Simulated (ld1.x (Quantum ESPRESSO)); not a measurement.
## einsteinium: ultrasoft pseudisation with PBE, scalar-relativistic reference atom.

einsteinium, ultrasoft, made with ld1.x (Quantum ESPRESSO) 7.5 (PBE, scalar-relativistic). Core [Xe] 4f14 5d10, reference 5f11 6s2 6p6 6d0 7s2 7p0. Waves: 6s (bound): rcut 1.65, rcutus 1.80 bohr; 7s (bound): rcut 1.65, rcutus 1.80 bohr; 6p (bound): rcut 2.15, rcutus 2.55 bohr; 7p (bound, empty): rcut 2.15, rcutus 2.55 bohr; 6d (bound, empty): rcut 2.85, rcutus 3.40 bohr; 6d channel at 0.3 Ry: rcut 2.85, rcutus 3.40 bohr; 5f (bound): rcut 0.90, rcutus 1.00 bohr; 5f channel at 1.65 Ry: rcut 0.90, rcutus 1.00 bohr. Local part: all-electron potential smoothed inside 2.25 bohr (lloc = -1). Core correction: a·sin(br)/r model core, default radius (core density twice the valence density). Augmentation charge: PSQ, radius 0.90 bohr.

All-electron outer shells of the reference configuration (PBE, scalar-relativistic, ld1.x):

```csv
shell,level (eV),outermost node (bohr),outermost maximum (bohr)
5p,-272.11,0.36,0.62
5d,-131.47,0.38,0.69
6s,-58.16,0.67,1.17
6p,-24.53,0.77,1.43
5f,-4.53,0.38,0.84
7s,-4.01,1.53,3.25
7p,-0.85,2.02,5.10
6d,-0.63,0.93,2.44
```

(1) Is the overlap operator S = 1 + Σ q|β⟩⟨β| positive definite (Bessel basis up to 400 Ry)?

(2) Tests: 5f11 6s2 6p6 6d0 7s1 7p0; 5f11 6s2 6p6 6d0 7s0 7p0; 5f10 6s2 6p6 6d0 7s0 7p0; 5f11 6s2 6p6 6d0 7s0 7p1; 5f11 6s2 6p5 6d0 7s2 7p0; 5f11 6s2 6p6 6d0 7s1 7p1; 5f11 6s2 6p6 6d0.5 7s1.5 7p0. Which has the largest error in its energy relative to the reference configuration, and how large is it?

Answers

(1) No: its lowest eigenvalue is -8.200, in the s channel, so the generalised eigenproblem breaks down once the basis is large enough.

(2) 5f11 6s2 6p5 6d0 7s2 7p0, with -69 meV (all-electron minus pseudo) on +29.54 eV.

The ghost test of this file was not conclusive. Its overlap operator is not positive definite in a basis up to 400 Ry (lowest eigenvalue s -8.20, p -0.13), so the file is unfit for use: the generalised eigenproblem breaks down once the basis is large enough, and its test numbers describe a broken file.

Timing: the run behind this took 3.3 s of wall time on one thread (processor not recorded).
